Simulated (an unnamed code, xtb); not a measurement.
PBE against PBE0 for C2H2F2Si (SMILES FC1=C[Si@@H]1F), multiplicity 1. Each level is taken at its own relaxed geometries (xtb for GFN2-xTB; the unnamed code for the rest; where no basis is named, def2-TZVP; correlated levels with the program's default frozen cores; DFT functionals carry a dispersion term only where D3 is named).

The structure compared is the lowest at PBE0 among those that both levels reach and that pass the checks made (modes over 15 cm⁻¹, clear bonding, no singlet with degenerate open orbitals and, where defined, T1 under 0.022 for singlets or 0.03 for open shells and <S²> within 0.1 of the pure value). Its geometry at PBE0:

```xyz
7

F      0.7105    -1.0810     1.8904
C      0.2805    -0.4833     0.7975
C     -0.0362    -0.9182    -0.4268
Si    -0.2180     0.8641    -0.2493
F      0.8147     1.8922    -0.8900
H     -0.0561    -1.8682    -0.9456
H     -1.4953     1.5944    -0.1761
```
Charge 0, spin multiplicity 1.

| quantity | GFN2-xTB | PBE | PBE0 | MP2 | PBE − PBE0 |
|---|---|---|---|---|---|
| Cs saddle (mode on H atoms) above the C1 minimum (kcal/mol) | 12.8 | 27.3 | 29.1 | 29.9 | -1.8 |
| mean C–C bond (Å) | 1.343 | 1.347 | 1.337 | 1.348 | +0.010 |
| mean C–H bond (Å) | 1.075 | 1.090 | 1.083 | 1.082 | +0.008 |
| mean C–Si bond (Å) | 1.859 | 1.806 | 1.789 | 1.796 | +0.017 |
| mean F–C bond (Å) | 1.340 | 1.337 | 1.318 | 1.327 | +0.019 |
| mean F–Si bond (Å) | 1.608 | 1.612 | 1.592 | 1.594 | +0.020 |
| mean Si–H bond (Å) | 1.436 | 1.484 | 1.473 | 1.466 | +0.011 |
| highest mode (cm⁻¹) | 3084 | 3132 | 3226 | 3244 | -94 |
| harmonic zero-point energy (kcal/mol) | 20.64 | 21.13 | 22.06 | 22.15 | -0.94 |

Energy differences are electronic, without zero-point terms. The ab initio and DFT runs are restricted. MP2 started from a stationary point reached with PBE0/def2-TZVP. Only some starts were tried; other isomers or loose complexes may lie lower. Modes are matched by rank, not by symmetry. 

PBE0 is itself an approximate functional, so these are differences between two approximations. Differences are taken before rounding.
Bonds are judged by distance (1.2 times the sum of covalent radii, 1.32 for bridging hydrogen, 1.5 where pieces are held stiffly; atoms across a flat four-ring of two O, N, S or halogen bridges, and doubly bridged s-block atoms, are not joined).
